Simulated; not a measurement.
All-electron atom: No LXIX in [Ar] 3d10 4s2 4p4. Method: Dirac Kohn-Sham, LB94 model potential, spin-unpolarised, spherical densities, finite nucleus; open shells fill j = l - 1/2 first; Fermi nuclear charge, rms radius 5.9 fm (estimated from 0.836 A^(1/3) + 0.57 fm); computed with a radial shooting solver on a logarithmic mesh with Libxc functionals.

Normalised radial functions P(r) = r R(r) (large component), r in bohr:

| r | 3d5/2 | 4p1/2 |
|---|---|---|
| 0.001124 | 0.0001 | 0.1223 |
| 0.001429 | 0.0003 | 0.1498 |
| 0.001816 | 0.0005 | 0.1842 |
| 0.00229 | 0.0010 | 0.2259 |
| 0.002911 | 0.0020 | 0.2801 |
| 0.003672 | 0.0038 | 0.3457 |
| 0.004668 | 0.0074 | 0.4300 |
| 0.005886 | 0.0139 | 0.5293 |
| 0.007483 | 0.0265 | 0.6506 |
| 0.009437 | 0.0488 | 0.7819 |
| 0.012 | 0.0903 | 0.9201 |
| 0.01525 | 0.1632 | 1.0361 |
| 0.01923 | 0.2820 | 1.0876 |
| 0.02445 | 0.4802 | 1.0206 |
| 0.03083 | 0.7713 | 0.7777 |
| 0.0392 | 1.1953 | 0.2993 |
| 0.04943 | 1.7145 | -0.3541 |
| 0.06284 | 2.2970 | -1.0654 |
| 0.07925 | 2.7693 | -1.4905 |
| 0.1007 | 2.9749 | -1.3026 |
| 0.1281 | 2.7416 | -0.3233 |
| 0.1615 | 2.1119 | 1.0637 |
| 0.2053 | 1.2724 | 2.1866 |
| 0.259 | 0.5857 | 2.3379 |
| 0.3292 | 0.1809 | 1.6034 |
| 0.4151 | 0.0368 | 0.7181 |
| 0.5278 | 0.0039 | 0.1850 |
| 0.6656 | 0.0002 | 0.0270 |
| 0.8461 | 0.0000 | 0.0017 |

3d5/2: eigenvalue -8933.3 eV, 0 radial nodes, <r> = 0.121 bohr, 90 % of the charge inside 0.185 bohr. 4p1/2: eigenvalue -5597.2 eV, 2 radial nodes at r = 0.0439, 0.136 bohr, <r> = 0.240 bohr, 90 % of the charge inside 0.346 bohr.

Cost: the run behind this took 0.09 s of wall time on one thread (processor not recorded).
